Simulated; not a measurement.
Results of a calculation; reference values are marked as such.
The nuclear charge of the radium ion Ra2+ is varied continuously with 86 electrons held in [Rn]. Code: a radial shooting solver on a logarithmic mesh with Libxc functionals. Model: Dirac Kohn-Sham, LDA (Slater exchange, Perdew-Wang correlation), spin-unpolarised, spherical densities, finite nucleus; Fermi nuclear charge, rms radius 5.7211 fm. By the Hellmann-Feynman theorem dE/dZ = E(electron-nucleus)/Z, the electronic potential at the nucleus (averaged over a nucleus of fixed radius).

| Z | E (hartree) | E(electron-nucleus)/Z (hartree) | HOMO | e(HOMO) (eV) | <r> HOMO (bohr) |
|---|---|---|---|---|---|
| 87 | -24305.6024 | -712.807 | 6p3/2 | -16.357 | 2.322 |
| 87.25 | -24484.2332 | -716.241 | 6p3/2 | -18.957 | 2.269 |
| 87.5 | -24663.7238 | -719.685 | 6p3/2 | -21.647 | 2.220 |
| 87.75 | -24844.0767 | -723.140 | 6p3/2 | -24.425 | 2.174 |
| 88 | -25025.2946 | -726.605 | 6p3/2 | -27.287 | 2.131 |
| 88.25 | -25207.3802 | -730.081 | 6p3/2 | -30.231 | 2.091 |
| 88.5 | -25390.3362 | -733.569 | 6p3/2 | -33.254 | 2.053 |
| 88.75 | -25574.1654 | -737.067 | 6p3/2 | -36.355 | 2.018 |
| 89 | -25758.8707 | -740.577 | 6p3/2 | -39.533 | 1.984 |

The central difference of E at Z = 88 is -726.607 hartree, to compare with the third column; the second derivative is -13.9 hartree.

Timing: 9 timed runs behind this took 0.21 to 0.22 s of wall time each (median 0.22 s), on one thread (processor not recorded).
